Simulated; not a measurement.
Reactions of `C=N[Si](N)(O)F`.

Calculated with an electronic-structure code (gas phase, PBE0-D4/def2-TZVP geometries, no zero-point term in ΔE). CCSD(T)/CBS adds triple-zeta CCSD(T) − MP2 to the extrapolated MP2 energy (def2 sets, frozen cores). This one scheme is used for every species. Double bonds are as drawn, so ΔE can hold a change between cis and trans. Elements past krypton have def2 core potentials. For Br, Ga, Te outer-core shells are correlated without core-valence functions, which leaves a few kJ/mol of doubt a bond. Scalar relativity is left out up to krypton. Each species was taken in one conformer, which may not be the lowest.

Q: Order these by ΔE at CCSD(T)/CBS, lowest first. (An estimate is asked.)
A. `C=N[Si](N)(O)F` → `N[Si]F` + `C=NO`
B. `C=N[Si](N)(O)F` + NH₃ → `C=N[Si](N)(N)F` + H₂O
C. `C=N[Si](N)(O)F` + `[Br][GaH][Br]` → `C=N[SiH](O)F` + `[NH2][Ga]([Br])[Br]`
D. `C=N[Si](N)(O)F` + H₂O → `N[Si](O)(O)F` + `C=N`
E. `C=N[Si](N)(O)F` + `C/N=C(\N)O` → `N[Si](N)(O)F` + `C=N/C(O)=N\C`
F. `C=N[Si](N)(O)F` + `FC(Cl)[TeH]` → `C=N[Si](O)(F)Cl` + `NC(F)[TeH]`
G. `C=N[Si](N)(O)F` + `BS` → `BS[Si](N)(O)F` + `C=N`
H. `C=N[Si](N)(O)F` + `N[SiH]([SiH3])Cl` → `N[Si](O)(F)Cl` + `C=N[SiH](N)[SiH3]`

A: D (-65.3 kJ/mol), F (-51.8 kJ/mol), E (-16.3 kJ/mol), G (-2.7 kJ/mol), H (+13.0 kJ/mol), C (+27.6 kJ/mol), B (+40.6 kJ/mol), A (+474.3 kJ/mol).

Largest T1 diagnostic: 0.015, for `BS`.

Wall-clock times of runs on species here (3 to 13 atoms): PBE0-D4/def2-TZVP relaxation (22 runs), 0.8 s to 6.6 min each; PBE0-D4/def2-TZVP vibrational analysis (19 runs), 0.8 s to 5.1 min each. They ran on 2 to 4 threads of various AMD EPYC, Arm Neoverse and Intel Xeon processors (where recorded). Some hosts were shared with other jobs. The program was a development build.
